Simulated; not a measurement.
Task: Charge is removed step by step from the 1s1/2 level of the neon ion Ne4+, starting from [He] 2s2 2p2. All-electron calculation, Dirac Kohn-Sham, BLYP, spin-unpolarised, spherical densities, point nucleus; open shells are shared between the two j in proportion to 2j + 1. Program: a radial shooting solver on a logarithmic mesh with Libxc functionals. At the starting occupation the eigenvalue is -953.43 eV. Estimate the energy to remove one whole electron from this level, the eigenvalue at the end, and how far E(n) bends from a straight line.

Result: Delta-SCF 1016.6 eV; final eigenvalue -1080.0 eV; the deviation from the straight line is -15.846 eV at 0.5 electron removed, the largest on the grid computed. Slater's transition state (half an electron removed) gives 1016.5 eV. Integrating minus the eigenvalue over the occupation (Janak's theorem) gives 1016.6 eV. The mean slope of the eigenvalue, de/dn, is 127 eV per electron.

Cost: 5 timed runs behind this took 0.04 s of wall time each, on one thread (processor not recorded).
